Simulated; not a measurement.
Which isomer of BFGeH6Si gives these data?

These gas-phase data were calculated for one isomer of BFGeH6Si at PBE0-D3(BJ)/def2-SVP (harmonic, unscaled wavenumbers; equilibrium rotational constants with average atomic masses):

```
rotational constants            : 5.621, 2.142, 1.635 GHz
all wavenumbers above 1500 cm⁻¹ : 2710, 2597, 2252, 2239, 2153, 2148
```

Candidates:

(1) `F[BH][GeH2][SiH3]`, a singlet
(2) `[BH2][GeH2][SiH2]F`, a singlet

Question: Which structure fits?

Answer: Candidate (2). 2 modes lie between 2350 and 2900 cm⁻¹, one for each B–H bond, while (1) has 1.

The same quantities for all candidates:

|  | rotational constants (GHz) | wavenumbers above 1500 cm⁻¹ | E above the lowest, PBE0-D3(BJ)/def2-SVP (kcal/mol) |
| --- | --- | --- | --- |
| (1) | 5.523, 1.765, 1.45 | 2602, 2236, 2233, 2221, 2144, 2135 | 0.0 |
| (2) | 5.621, 2.142, 1.635 | 2710, 2597, 2252, 2239, 2153, 2148 | 12.4 |

Each candidate is one conformer. Programs: an electronic-structure code.

Timing: 4 timed runs behind this (inputs of 10 atoms) took 27 to 92 s of wall time each, on 2 threads of Arm Neoverse V2. Launch command: `dft run input.yaml --threads 2 --pin off --max-ram 4350MiB --events-out events.jsonl --progress --plain --runs-dir runs`. The hosts were shared, and the program was a development build.
